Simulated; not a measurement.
Consider the redistribution: `CS[SiH2][AlH][NH2]` + `NBO` → `[NH2][AlH][NH2]` + `CS[SiH2]BO`.

Computed with an electronic-structure code on PBE0-D4/def2-TZVP structures; ΔE is electronic, products minus reactants. CBS: MP2 limit from def2 TZ/QZ plus the TZ coupled-cluster correction, frozen cores. This one scheme is used for every species. One conformer a species, not always the lowest.

```csv
species,CCSD/CBS(def2) energy (Eh)
`CS[SiH2][AlH][NH2]`,-1026.46032
`NBO`,-157.15369
`[NH2][AlH][NH2]`,-354.48611
`CS[SiH2]BO`,-829.10627
```

Q: Work out ΔE.

A: ΔE = (-354.48611) + (-829.10627) − (-1026.46032) − (-157.15369) = 0.02163 Eh = +56.8 kJ/mol. CCSD(T)/CBS gives +57.6 kJ/mol.

Largest T1 diagnostic among the species: 0.013.

Wall times of runs on species here: PBE0-D4/def2-TZVP vibrational analysis (3 runs), 34 s to 3 min each. They ran on 2 to 4 threads of Intel Xeon Platinum 8259CL (where recorded). Some shared hosts; development build.
